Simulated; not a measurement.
An input meant for Hg₂O (charge 0, singlet).

```yaml
crystal:
  periodic: [false, false, false]
  atoms:
    - {symbol: Hg, position_ang: [1.264492, -0.828167, -1.384960]}
    - {symbol: Hg, position_ang: [-1.263767, 0.829316, 1.384933]}
    - {symbol: O, position_ang: [-0.000725, -0.001150, 0.000027]}
basis:
  gaussian: {orbitals: def2-SVPD, final_grid: {core_spheres: 1, valence_spheres: 1, degree: 1}}
hamiltonian: {xc: {name: wB97M-V}}
scf: {omitted_lower_state_checks: [starts]}
```

```sh
$ dft run in.yaml --threads 4 --pin off --events-out ev --progress --plain --max-ram 3916MiB
```

Output, abridged:

```
Functional definition: wB97M-V
841 factors; their error is unknown
223 factors; integrals over basis functions are off by at most 2.7e-5 eV
mean field evaluation 1: about -10384.4683 eV, gradient 5.6e1 eV
mean field evaluation 2: about -10355.4415 eV, gradient 1.3e2 eV
mean field evaluation 4: about -10390.6413 eV, gradient 3.3e0 eV
mean field evaluation 8: about -10497.7698 eV, gradient 1.6e2 eV
mean field evaluation 16: about -10546.5392 eV, gradient 3.2e1 eV
mean field evaluation 32: about -10553.4693 eV, gradient 5.8e-4 eV
mean field -10553.46927967 eV, -387.8328426293 hartree, gradient 2.4e-6 eV, S^2 0.000000; 0 other end points of the search recorded, 0 dependent functions left out
reference -10553.46935791 eV, -387.8328455048 hartree; 24, 24 occupied and 69, 69 virtual orbitals, 841 factors
Total energy: -10553.46935791 eV, -387.8328455048 hartree
Checks for a lower state left out: starts
```

In this input the integration grid is far too coarse. Self-consistency was reached. The result belongs to that input, not to the species as meant.

In the def2 sets Hg takes a core potential; there is no spin–orbit coupling.

Time and hardware: the run behind this (3 atoms in its input) took 37 s on 4 threads of Arm Neoverse V2. The host was shared, so the time is rough. The program was a development build.
